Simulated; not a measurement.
Species: Md1.75+. Configuration: [Hg] 5f13 6p5.25 7s1 (fractional occupations, a model configuration). Calculated with a radial shooting solver on a logarithmic mesh with Libxc functionals: scalar-relativistic Kohn-Sham, r2SCAN, spin-unpolarised, spherical densities, finite nucleus; meta-GGA in the generalised Kohn-Sham scheme; Fermi nuclear charge, rms radius 5.89 fm (estimated from 0.836 A^(1/3) + 0.57 fm).

Normalised radial functions P(r) = r R(r), r in bohr:

r	5s	5f
0.001087	0.2164	0.0000
0.001496	0.2542	0.0000
0.002044	0.2904	0.0000
0.002815	0.3215	0.0000
0.003846	0.3369	0.0000
0.005254	0.3249	0.0000
0.007236	0.2670	0.0001
0.009886	0.1500	0.0002
0.01351	-0.0322	0.0007
0.0186	-0.2619	0.0022
0.02541	-0.4506	0.0063
0.03471	-0.4732	0.0172
0.0478	-0.1966	0.0447
0.06531	0.3145	0.1035
0.08993	0.6884	0.2164
0.1229	0.3823	0.3770
0.1678	-0.5196	0.5274
0.2312	-0.9630	0.5258
0.3158	-0.0512	0.2287
0.4314	1.3043	-0.3253
0.5941	1.5710	-0.8656
0.8117	0.8334	-1.0521
1.109	0.2185	-0.8907
1.527	0.0250	-0.5790
2.086	0.0012	-0.3063
2.873	0.0000	-0.1258
3.925	0.0000	-0.0390
5.362	0.0000	-0.0082
7.384	0.0000	-0.0009
10.09	0.0000	0.0000

5s: eigenvalue -475.25 eV, 4 radial nodes at r = 0.0129, 0.0544, 0.142, 0.319 bohr, <r> = 0.558 bohr, 90 % of the charge inside 0.786 bohr. 5f: eigenvalue -21.794 eV, 1 radial node at r = 0.363 bohr, <r> = 1.06 bohr, 90 % of the charge inside 1.70 bohr.

The calculation behind this took 0.18 s (wall time) on one thread (processor not recorded).
